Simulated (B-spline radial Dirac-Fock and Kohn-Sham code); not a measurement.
**Neutral tennessine: differential elastic cross section for electrons at 8.49 keV**

These are calculated numbers from a radial B-spline solver; the model is relativistic (Dirac) partial waves in the static field of the Dirac-Fock atom with Furness-McCarthy exchange, without polarisation or absorption potentials.

Input of the calculation (task.json; shells as n, l, electrons):

```json
{"items": [{
  "Z": 117,
  "q": 0,
  "cfg": [[1, 0, 2], [2, 0, 2], [2, 1, 6], [3, 0, 2], [3, 1, 6], [3, 2, 10], [4, 0, 2], [4, 1, 6], [4, 2, 10], [4, 3, 14], [5, 0, 2], [5, 1, 6], [5, 2, 10], [5, 3, 14], [6, 0, 2], [6, 1, 6], [6, 2, 10], [7, 0, 2], [7, 1, 5]],
  "A": 294,
  "rrms": 6.1289,
  "do": "elastic",
  "energies": [[8490.0, 0]],
  "theta": [0, 0.5, 1, 2, 4, 8, 12, 16, 24, 32, 45, 60, 75, 90, 105, 120, 135, 150, 165, 180]
}]}
```

Launch: `python xray2_run.py task.json out`

| θ (°) | dσ/dΩ (a₀²/sr) | Sherman function |
| --- | --- | --- |
| 0 | 513 | 0.000 |
| 0.5 | 483 | 0.000 |
| 1 | 407 | 0.000 |
| 2 | 234 | 0.000 |
| 4 | 63.9 | 0.000 |
| 8 | 9.33 | 0.002 |
| 12 | 2.88 | 0.004 |
| 16 | 1.27 | -0.001 |
| 24 | 0.421 | -0.030 |
| 32 | 0.191 | -0.016 |
| 45 | 0.0739 | 0.130 |
| 60 | 0.0308 | -0.023 |
| 75 | 0.0231 | -0.327 |
| 90 | 0.0235 | -0.027 |
| 105 | 0.0162 | 0.389 |
| 120 | 0.00594 | 0.652 |
| 135 | 0.00767 | -0.541 |
| 150 | 0.0269 | -0.345 |
| 165 | 0.0518 | -0.141 |
| 180 | 0.0632 | 0.000 |

The total elastic cross section is 5.06 a₀², the first transport cross section 0.317 a₀² and the second, weighted with (3/2) sin²θ, 0.442 a₀². The mean deflection is ⟨1 − cos θ⟩ = 0.0626, and 2.2 % of the collisions scatter beyond 90°.

On this grid of angles the cross section has minima near 75°, 120°.

Phase shifts modulo π (rad) for κ = −1 to −5: 0.542, 1.290, -0.332, 1.506, 0.509.
